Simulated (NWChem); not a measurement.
# AlNH₆O; SMILES of its parts N.[OH][AlH2]

```xyz
9

Al    -0.7041     0.2886    -0.0595
H     -1.6966     0.1637     1.2093
H     -1.3332     0.3330    -1.5470
O      0.8490     1.0920     0.1946
H      0.9392     2.0539     0.2655
N      0.3058    -1.5114    -0.0368
H      0.2839    -2.0457    -0.9153
H      0.0663    -2.1471     0.7354
H      1.2688    -1.1648     0.1114
```
Atoms are numbered in this order, from 1.

Level: PBE-D3(BJ)/def2-SVP (NWChem), optimised geometry, unscaled harmonic frequencies. 

```json
[
 {"frequency (cm⁻¹)": "139", "IR intensity (km/mol)": "3.5"},
 {"frequency (cm⁻¹)": "173", "IR intensity (km/mol)": "114.0"},
 {"frequency (cm⁻¹)": "174", "IR intensity (km/mol)": "18.8"},
 {"frequency (cm⁻¹)": "356", "IR intensity (km/mol)": "1.4"},
 {"frequency (cm⁻¹)": "432", "IR intensity (km/mol)": "6.4"},
 {"frequency (cm⁻¹)": "545", "IR intensity (km/mol)": "56.1"},
 {"frequency (cm⁻¹)": "582", "IR intensity (km/mol)": "28.1"},
 {"frequency (cm⁻¹)": "600", "IR intensity (km/mol)": "127.0"},
 {"frequency (cm⁻¹)": "684", "IR intensity (km/mol)": "99.7"},
 {"frequency (cm⁻¹)": "709", "IR intensity (km/mol)": "148.2"},
 {"frequency (cm⁻¹)": "751", "IR intensity (km/mol)": "190.4"},
 {"frequency (cm⁻¹)": "815", "IR intensity (km/mol)": "303.2"},
 {"frequency (cm⁻¹)": "1137", "IR intensity (km/mol)": "202.8"},
 {"frequency (cm⁻¹)": "1558", "IR intensity (km/mol)": "20.8"},
 {"frequency (cm⁻¹)": "1575", "IR intensity (km/mol)": "16.7"},
 {"frequency (cm⁻¹)": "1805", "IR intensity (km/mol)": "375.8"},
 {"frequency (cm⁻¹)": "1820", "IR intensity (km/mol)": "137.1"},
 {"frequency (cm⁻¹)": "3357", "IR intensity (km/mol)": "18.1"},
 {"frequency (cm⁻¹)": "3486", "IR intensity (km/mol)": "59.7"},
 {"frequency (cm⁻¹)": "3523", "IR intensity (km/mol)": "42.5"},
 {"frequency (cm⁻¹)": "3824", "IR intensity (km/mol)": "47.7"}
]
```

```yaml
zero_point_energy: 40.1 kcal/mol
thermal correction to the enthalpy at 298.15 K (with zero-point energy): 44.6 kcal/mol
heat capacity Cv: 21.3 cal/(mol K)
entropy at 298.15 K and 1 atm (symmetry number 1): 74.7 cal/(mol K)
dipole_moment: 4.05 D
```

Rigid rotor and harmonic oscillator.
